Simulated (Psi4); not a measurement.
C$_{2}$H$_{6}$In, charge +1, triplet, geometry from GFN2-xTB of the parent state (such geometries of metal compounds can be far from the true shape) (a state made from the parent by changing its charge; the spin is typed, not shown lowest) (core potentials on In); PBE/def2-SVP (Psi4).

Input for Psi4:
```
memory 2 GB

molecule {
1 3
  In    0.22209102    0.00252529    0.26012453
  C     0.99515327    0.27581596   -1.99153319
  H     1.69127446   -0.51623116   -2.25950421
  H     1.47249947    1.24515471   -2.11914099
  H     0.10558994    0.21511946   -2.61559874
  C    -2.11912037   -0.28868504    0.67609886
  H    -2.43430131   -1.17463738    0.12790984
  H    -2.62698284    0.58874743    0.27981532
  H    -2.34673709   -0.40467801    1.73302269
}

set basis def2-svp
set reference uks

energy('pbe')
print_variables()
```

What the program printed (banner, timings and long lists left out):

```
   => Loading Basis Set <=

    Name: DEF2-SVP
    Role: ORBITAL
    Keyword: BASIS

    !!!  WARNING: ECP capability is in beta. Please check occupations closely.  !!!

         ---------------------------------------------------------
                                   SCF
               by Justin Turney, Rob Parrish, Andy Simmonett
                          and Daniel G. A. Smith
                              UKS Reference
         ---------------------------------------------------------

  ==> Geometry <==

    Molecular point group: c1
    Full point group: C1

    Geometry (in Angstrom), charge = 1, multiplicity = 3:

       Center              X                  Y                   Z               Mass
    ------------   -----------------  -----------------  -----------------  -----------------
         IN           0.167862479205     0.001912339750     0.196567593389   114.903878776000
         C            0.940924729205     0.275203009750    -2.055090126611    12.000000000000
         H            1.637045919205    -0.516844110250    -2.323061146611     1.007825032230
         H            1.418270929205     1.244541759750    -2.182697926611     1.007825032230
         H            0.051361399205     0.214506509750    -2.679155676611     1.007825032230
         C           -2.173348910795    -0.289297990250     0.612541923389    12.000000000000
         H           -2.488529850795    -1.175250330250     0.064352903389     1.007825032230
         H           -2.681211380795     0.588134479750     0.216258383389     1.007825032230
         H           -2.400965630795    -0.405290960250     1.669465753389     1.007825032230

  Running in c1 symmetry.

  Rotational constants: A =      0.39540  B =      0.11974  C =      0.09523 [cm^-1]
  Rotational constants: A =  11853.77526  B =   3589.74158  C =   2854.77630 [MHz]
  Nuclear repulsion =  107.470062760059477

  Charge       = 1
  Multiplicity = 3
  Electrons    = 38
  Nalpha       = 20
  Nbeta        = 18

  ==> Algorithm <==

  SCF Algorithm Type is DF.
  DIIS enabled.
  MOM disabled.
  Fractional occupation disabled.
  Guess Type is SAD.
  Energy threshold   = 1.00e-06
  Density threshold  = 1.00e-06
  Integral threshold = 1.00e-12

  ==> Primary Basis <==

  Basis Set: DEF2-SVP
    Blend: DEF2-SVP
    Number of shells: 40
    Number of basis functions: 84
    Number of Cartesian functions: 88
    Spherical Harmonics?: true
    Max angular momentum: 2

  Core potential: DEF2-SVP
[...]
      Ntotal   =   38.0000042873 ; deviation = 4.287e-06

   @Spin Contamination Metric:   8.522729815E-03
   @S^2 Expected:                2.000000000E+00
   @S^2 Observed:                2.008522730E+00
   @S   Expected:                1.000000000E+00
   @S   Observed:                1.000000000E+00

    Orbital Energies [Eh]
    ---------------------

    Alpha Occupied:

[...]
    Alpha Virtual:

[...]
      84A     60.775044

    Beta Occupied:

[...]
    Beta Virtual:

[...]
    Final Occupation by Irrep:
              A
    DOCC [    18 ]
    SOCC [     2 ]
    NA   [    20 ]
    NB   [    18 ]

  @DF-UKS Final Energy:  -269.41873746156779

   => Energetics <=

    Nuclear Repulsion Energy =            107.4700627600594771
    One-Electron Energy =                -645.8650032713345581
    Two-Electron Energy =                 298.3104924828973026
    DFT Exchange-Correlation Energy =     -29.3342894331900261
    Empirical Dispersion Energy =           0.0000000000000000
    VV10 Nonlocal Energy =                  0.0000000000000000
    Total Energy =                       -269.4187374615677868

  UHF NO Occupations:
  HONO-2 :   18  A 1.9970733
  HONO-1 :   19  A 1.0000000
  HONO-0 :   20  A 1.0000000
  LUNO+0 :   21  A 0.0029267
  LUNO+1 :   22  A 0.0003560
  LUNO+2 :   23  A 0.0002918
  LUNO+3 :   24  A 0.0001491

Computation Completed

Properties will be evaluated at   0.000000,   0.000000,   0.000000 [a0]

Properties computed using the SCF density matrix

 Multipole Moments:

 ------------------------------------------------------------------------------------
     Multipole            Electronic (a.u.)      Nuclear  (a.u.)        Total (a.u.)
 ------------------------------------------------------------------------------------

 L = 1.  Multiply by 2.5417464519 to convert [e a0] to [Debye]
 Dipole X            :         15.2129650          -15.7479602           -0.5349952
 Dipole Y            :          0.1730407           -0.1787934           -0.0057527
 Dipole Z            :         17.8181503          -18.4478985           -0.6297482
 Magnitude           :                                                    0.8263388

 ------------------------------------------------------------------------------------

  Variable Map:
  ----------------------------------------------------------------------------
[...]
  Array Variable Map:
  ----------------------------------------------------------------------------
[...]
[...]
```
